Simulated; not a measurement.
# Four-centre ligand exchange

Start structure (Si$_{2}$NH$_{9}$O, singlet), relaxed at PBE0-D4/def2-TZVP:

Si1  (-0.318, -1.063, 0.504)
O2  (-1.461, -0.359, 1.462)
H3  (-1.029, -1.218, -0.784)
H4  (0.882, -0.190, 0.393)
N5  (0.294, -2.562, 1.037)
H6  (-0.821, 2.042, -0.693)
Si7  (0.384, 2.317, -1.515)
H8  (-1.215, -0.158, 2.366)
H9  (-0.256, -3.401, 1.096)
H10  (1.177, -2.645, 1.509)
H11  (1.537, 2.610, -0.627)
H12  (0.695, 1.135, -2.357)
H13  (0.131, 3.491, -2.389)
(Å)

The step: SiNH₅O ([NH2][SiH2][OH]) + SiH₄ → Si₂NH₇ ([NH2][SiH2][SiH3]) + H₂O; bonds formed: Si1–Si7, O2–H6; bonds broken: Si1–O2, H6–Si7. Program: an electronic-structure code. Basis: def2-TZVPP and def2-QZVPP. Cores are frozen in the correlated methods. Extrapolation: Hartree–Fock as exp(−7.88 √X), correlation as X^−2.97. Energies below are by CCSD(T) at an estimated basis limit (MP2 extrapolated from triple and quadruple zeta, plus CCSD(T) − MP2 in triple zeta).

(1) What are the electronic barrier and the energy of the step, from the start structure to the end structure? (An estimate is asked for; the value comes from the calculation.)

No T1 diagnostic of these runs exceeds 0.013.

## Answers

(1) The calculation gives: Barrier 63.76 kcal/mol; step energy 22.51 kcal/mol (uphill); reverse barrier, their difference, 41.25 kcal/mol. Barrier and step energy count from the start structure, the reverse barrier from the end structure.

The saddle point: One imaginary mode of 745i cm⁻¹.
```csv
pair,start (Å),saddle (Å),end (Å)
Si1–Si7,4.00,2.77,2.35
O2–H6,3.29,1.10,0.96
Si1–O2,1.65,1.87,3.47
H6–Si7,1.48,2.04,3.68
```

Zero-point energy (harmonic, PBE0-D4): ZPE is 55.85 kcal/mol at the start and 55.75 kcal/mol at the saddle, so the barrier goes from 63.76 to 63.66 kcal/mol.

Labels in which every atom is bracketed show which atoms are joined, not bond orders.

For scale, one of the runs: CCSD(T)/def2-TZVPP, 272 basis functions, launched by `dft run in.yaml --threads 8 --pin off --events-out ev --progress --plain --max-ram 19148MiB`. The run took 65 s on 8 CPU threads of an Intel Xeon Platinum 8259CL (shared host), with 6.9 GiB of host memory at its peak.
